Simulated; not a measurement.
Harmonic frequencies (cm⁻¹) at PBE0-D4/def2-TZVP from the program: 63, 174, 231, 366, 411, 423, 505, 533, 612, 619, 644, 685, 742, 852, 882, 1372, 1963, 1963, 2036, 3082, 3145.

Each molecule was computed in one conformer, which needn't be the lowest.

(1) Which molecule is it?
A. `C/C=C/S`
B. `[SiH3]B1C[SiH2]1`
C. `N=CC=O`
D. `[F][GaH][CH2][GaH2]`

## Answers

(1) D.

Wall times of runs on species here: PBE0-D4/def2-TZVP vibrational analysis (4 runs), 49 s to 2.8 min each. They ran on 2 to 4 threads of Arm Neoverse V1 or Arm Neoverse V2. Shared hosts; development build.
